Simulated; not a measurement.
Reactions of C$_{3}$H$_{5}$FOSi, SMILES `O[SiH]1CC=C1F`.

Isolated molecules relaxed with PBE0-D4/def2-TZVP; ΔE leaves out vibrations. CCSD(T)/CBS is the MP2 limit (def2-TZVPP, def2-QZVPP) plus CCSD(T) − MP2 in def2-TZVPP, frozen cores. This one scheme is used for every species, atoms too. Functionals use def2-TZVPP. B3LYP here is the variant with VWN-RPA as its local correlation; programs differ in this. No spin–orbit coupling; open shells (•) take unrestricted orbitals. Spin–orbit coupling would lower the free atoms: a little for C, F, O, Si. One conformer a species, not always the lowest.

```tsv
reaction	ωB97X-V (kJ/mol)	CCSD/CBS(def2) (kJ/mol)	B3LYP-D4 (kJ/mol)
`O[SiH]1CC=C1F` → 3 C• + F• + 5 H• + O• + Si•	4534	4442	4505
`O[SiH]1CC=C1F` → `C/C(F)=C1\O[SiH2]1`	164	176	155
`O[SiH]1CC=C1F` → `FCOC1=C[SiH2]1`	252	267	249
`O[SiH]1CC=C1F` → `C#C[SiH](F)OC`	-98	-126	-118
`O[SiH]1CC=C1F` → `FC1=CO[SiH2]C1`	9	17	8
`O[SiH]1CC=C1F` → `CC1(F)[SiH2]C1=O`	267	289	256
```

(1) Give the CCSD(T)/CBS values in the same order. (Best estimate.)

Largest T1 diagnostic: 0.016, for `CC1(F)[SiH2]C1=O`.

Results:

(1) The program gave: 4523, 173, 265, -122, 18, 280 kJ/mol.

Wall times of runs on species here (11 atoms): PBE0-D4/def2-TZVPP single point (6 runs), 2.6 to 4 s each; CCSD(T)/def2-TZVPP single point (6 runs), 3.3 to 5.6 min each. They ran on 4 threads of Arm Neoverse V1 or Arm Neoverse V2. The hosts were shared with other jobs. The program was a development build.
